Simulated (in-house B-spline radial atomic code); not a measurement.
Whole-atom quantities along the 73-electron series, configuration 1s2 2s2 2p6 3s2 3p6 3d10 4s2 4p6 4d10 4f14 5s2 5p6 5d3/2(4) 5d5/2(1). Breit and QED terms are first order and not part of the total energy; the density at the nucleus is averaged over the nuclear charge. Computed with an all-electron radial atomic-structure program (B-spline basis): Dirac-Hartree-Fock, jj configuration that fills j = l - 1/2 first, finite nuclei.

```json
{"ion": "Am22+", "Z": "95", "E/Z² (Eh)": "-3.3586", "Σ<r²> (bohr²)": "11.231", "n(0)/Z³ (bohr⁻³)": "8.0081", "Lamb diamagnetic shielding (ppm)": "14470.7", "repulsion over attraction": "0.12102", "Breit energy (eV)": "1117.65", "self-energy (eV)": "1061.07", "vacuum polarisation (eV)": "-262.61"}
{"ion": "Cm23+", "Z": "96", "E/Z² (Eh)": "-3.3783", "Σ<r²> (bohr²)": "10.772", "n(0)/Z³ (bohr⁻³)": "8.5129", "Lamb diamagnetic shielding (ppm)": "14738.7", "repulsion over attraction": "0.11962", "Breit energy (eV)": "1161.52", "self-energy (eV)": "1111.94", "vacuum polarisation (eV)": "-280.05"}
{"ion": "Bk24+", "Z": "97", "E/Z² (Eh)": "-3.3981", "Σ<r²> (bohr²)": "10.341", "n(0)/Z³ (bohr⁻³)": "8.9713", "Lamb diamagnetic shielding (ppm)": "15011", "repulsion over attraction": "0.11823", "Breit energy (eV)": "1206.73", "self-energy (eV)": "1165.08", "vacuum polarisation (eV)": "-298.4"}
{"ion": "Cf25+", "Z": "98", "E/Z² (Eh)": "?", "Σ<r²> (bohr²)": "?", "n(0)/Z³ (bohr⁻³)": "?", "Lamb diamagnetic shielding (ppm)": "?", "repulsion over attraction": "?", "Breit energy (eV)": "?", "self-energy (eV)": "?", "vacuum polarisation (eV)": "?"}
{"ion": "Es26+", "Z": "99", "E/Z² (Eh)": "?", "Σ<r²> (bohr²)": "?", "n(0)/Z³ (bohr⁻³)": "?", "Lamb diamagnetic shielding (ppm)": "?", "repulsion over attraction": "?", "Breit energy (eV)": "?", "self-energy (eV)": "?", "vacuum polarisation (eV)": "?"}
{"ion": "Fm27+", "Z": "100", "E/Z² (Eh)": "-3.4579", "Σ<r²> (bohr²)": "9.1951", "n(0)/Z³ (bohr⁻³)": "10.456", "Lamb diamagnetic shielding (ppm)": "15859.5", "repulsion over attraction": "0.11407", "Breit energy (eV)": "1351.15", "self-energy (eV)": "1339.31", "vacuum polarisation (eV)": "-360.94"}
{"ion": "Md28+", "Z": "101", "E/Z² (Eh)": "-3.4781", "Σ<r²> (bohr²)": "8.8559", "n(0)/Z³ (bohr⁻³)": "11.038", "Lamb diamagnetic shielding (ppm)": "16154.4", "repulsion over attraction": "0.11269", "Breit energy (eV)": "1402.43", "self-energy (eV)": "1402.86", "vacuum polarisation (eV)": "-384.78"}
{"ion": "No29+", "Z": "102", "E/Z² (Eh)": "-3.4985", "Σ<r²> (bohr²)": "8.5352", "n(0)/Z³ (bohr⁻³)": "11.659", "Lamb diamagnetic shielding (ppm)": "16455.8", "repulsion over attraction": "0.1113", "Breit energy (eV)": "1455.37", "self-energy (eV)": "1469.44", "vacuum polarisation (eV)": "-410.27"}
{"ion": "Lr30+", "Z": "103", "E/Z² (Eh)": "-3.519", "Σ<r²> (bohr²)": "8.2317", "n(0)/Z³ (bohr⁻³)": "12.261", "Lamb diamagnetic shielding (ppm)": "16763.1", "repulsion over attraction": "0.10992", "Breit energy (eV)": "1509.95", "self-energy (eV)": "1539.24", "vacuum polarisation (eV)": "-437.27"}
{"ion": "Rf31+", "Z": "104", "E/Z² (Eh)": "?", "Σ<r²> (bohr²)": "?", "n(0)/Z³ (bohr⁻³)": "?", "Lamb diamagnetic shielding (ppm)": "?", "repulsion over attraction": "?", "Breit energy (eV)": "?", "self-energy (eV)": "?", "vacuum polarisation (eV)": "?"}
{"ion": "Db32+", "Z": "105", "E/Z² (Eh)": "-3.5607", "Σ<r²> (bohr²)": "7.6709", "n(0)/Z³ (bohr⁻³)": "13.725", "Lamb diamagnetic shielding (ppm)": "17401.4", "repulsion over attraction": "0.10716", "Breit energy (eV)": "1624.65", "self-energy (eV)": "1689.72", "vacuum polarisation (eV)": "-497.7"}
```

(1) Fill in the row of Cf25+.

(2) Fill in the row of Es26+.

(3) Fill in the row of Rf31+.

(4) With what power of Z does the column «Breit energy (eV)» change over this range?

Answers

(1) E/Z² (Eh): -3.4179; Σ<r²> (bohr²): 9.9356; n(0)/Z³ (bohr⁻³): 9.4307; Lamb diamagnetic shielding (ppm): 15288.2; repulsion over attraction: 0.11684; Breit energy (eV): 1253.35; self-energy (eV): 1220.59; vacuum polarisation (eV): -317.88.

(2) E/Z² (Eh): -3.4379; Σ<r²> (bohr²): 9.5544; n(0)/Z³ (bohr⁻³): 9.9431; Lamb diamagnetic shielding (ppm): 15571.1; repulsion over attraction: 0.11545; Breit energy (eV): 1301.5; self-energy (eV): 1278.62; vacuum polarisation (eV): -338.76.

(3) E/Z² (Eh): -3.5398; Σ<r²> (bohr²): 7.9439; n(0)/Z³ (bohr⁻³): 12.968; Lamb diamagnetic shielding (ppm): 17078.5; repulsion over attraction: 0.10854; Breit energy (eV): 1566.38; self-energy (eV): 1612.57; vacuum polarisation (eV): -466.45.

(4) A fit of the logarithm of its size against log Z from Z = 95 to 105 has slope 3.74.

Time and hardware: 11 timed runs behind this took 0.74 to 1.3 s of wall time each (median 1.2 s), on one thread (processor not recorded).
